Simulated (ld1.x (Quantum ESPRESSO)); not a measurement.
# americium: variants of one ultrasoft potential

Base potential:

```json
{
 "Element": "Am (Z = 95)",
 "Generator": "ld1.x (Quantum ESPRESSO) 7.5",
 "Type": "ultrasoft",
 "Functional": "PBE",
 "Relativity": "scalar-relativistic",
 "Frozen core": "[Xe] 4f14 5d10 5f6",
 "Valence charge": "11",
 "Reference configuration": "6s2 6p6 6d1 7s1.5 7p0 (charge +0.5)",
 "Partial waves": "6s (bound): rcut 1.85, rcutus 2.25 bohr; 7s (bound): rcut 1.85, rcutus 2.25 bohr; 6p (bound): rcut 2.35, rcutus 3.20 bohr; 7p (bound, empty): rcut 2.35, rcutus 3.20 bohr; 6d (bound): rcut 2.80, rcutus 3.35 bohr; 6d channel at -0.05 Ry: rcut 2.80, rcutus 3.35 bohr",
 "Local potential": "all-electron potential smoothed inside 1.80 bohr (lloc = -1)",
 "Core correction": "a·sin(br)/r model core, default radius (core density twice the valence density)",
 "Augmentation charge": "built from norm-conserving waves at rcut, not smoothed further"
}
```

All-electron outer shells of the reference configuration (PBE, scalar-relativistic, ld1.x):

```tsv
shell	level (eV)	outermost node (bohr)	outermost maximum (bohr)
6s	-57.06	0.73	1.26
6p	-28.37	0.83	1.50
5f	-9.02	0.41	0.95
7s	-7.01	1.63	3.23
6d	-4.86	1.00	2.24
7p	-3.18	2.08	4.52
```

Cutoffs, loose and tight: the cutoffs (Ry, on a coarse ladder) from which the occupation-weighted sum of valence levels, in a spherical-Bessel basis at the reference potential, stays within 10 and 1 mRy of its value at 400 Ry. They do not see the model core or the augmentation charge, which bear on the density cutoff. Test errors are all-electron minus pseudo excitation energies from the reference, over the configurations 6s2 6p6 6d1 7s2 7p0; 6s2 6p6 6d1 7s1 7p0; 6s2 6p6 6d1 7s0 7p0; 6s2 6p6 6d2 7s1 7p0; 6s2 6p6 6d1.5 7s1.5 7p0; 6s2 6p6 6d2 7s0 7p0; 6s2 6p5 6d1 7s2 7p0. A dash means not determined; rows that change the core or the reference have their own tests. The largest error is taken over the tests solved by every variant that gives reliable tests at all: 6s2 6p6 6d1 7s0 7p0; 6s2 6p6 6d1 7s1 7p0; 6s2 6p6 6d1 7s2 7p0; 6s2 6p6 6d1.5 7s1.5 7p0; 6s2 6p6 6d2 7s0 7p0; 6s2 6p6 6d2 7s1 7p0.

Cutoffs are not given where the Bessel-basis levels miss the radial ones by over 6 mRy, ghosts where they miss by over 20 mRy; a channel whose overlap is not positive is not tested.

A file whose overlap is not positive is unfit for use, and its test errors describe a broken file.

| change | outcome | bound ghosts | largest test error (meV) |
| --- | --- | --- | --- |
| base | generated, overlap not positive | not determined (overlap not positive) | +1663 |
| type PAW; local potential all-electron potential smoothed inside 2.60 bohr (lloc = -1); augmentation BESSEL, radius 1.60 bohr | generated, overlap not positive | not determined (overlap not positive) | -41 |
| wave 6d channel at -0.05 Ry: rcut 2.80, rcutus 3.35 bohr becomes 6d channel at -0.24 Ry: rcut 2.80, rcutus 3.35 bohr | generated, overlap not positive | not determined (overlap not positive) | +1663 |
| all radii but the core radius scaled by about 0.84 (s 1.88, p 2.68, d 2.80 bohr, rcut 1.54/1.96/2.34); local potential all-electron potential smoothed inside 1.50 bohr (lloc = -1) | failed: chargeps: negative rho | – | – |
| waves 6s (bound): rcut 1.70, rcutus 1.80 bohr; 7s (bound): rcut 1.70, rcutus 1.80 bohr | generated, overlap not positive | not determined (overlap not positive) | +2099 |
| waves 6p (bound): rcut 2.35, rcutus 2.84 bohr; 7p (bound): rcut 2.35, rcutus 2.84 bohr | generated, overlap not positive | not determined (overlap not positive) | +1661 |

(1) What comes out with this change to the base: core [Xe] 4f14 5d10, valence charge 17; reference 5f7 6s2 6p6 6d0 7s1 7p0; waves now 6s (bound): rcut 1.95, rcutus 2.65 bohr; 7s (bound): rcut 1.95, rcutus 2.65 bohr; 6p (bound): rcut 2.25, rcutus 2.90 bohr; 7p (bound): rcut 2.25, rcutus 2.90 bohr; 6d (bound): rcut 1.95, rcutus 2.55 bohr; 6d channel at -0.05 Ry: rcut 1.95, rcutus 2.55 bohr; 5f (bound): rcut 1.00, rcutus 1.05 bohr; 5f channel at 1.75 Ry: rcut 1.00, rcutus 1.05 bohr; local potential all-electron potential smoothed inside 1.30 bohr (lloc = -1); core correction Bessel-smoothed model core inside 0.65 bohr?

## Answers

(1) outcome: generated, overlap not positive; bound ghosts: not determined (overlap not positive); largest test error (meV): -3093 over the solved tests; 1 of 7 tests not solved or not reliable. A file whose overlap is not positive is unfit for use, and its test errors describe a broken file.

Cost: 7 timed runs behind this (1 unconverged or failed) lasted 0.64 to 4.4 s of wall time each (median 2.7 s), on one thread (processor not recorded).
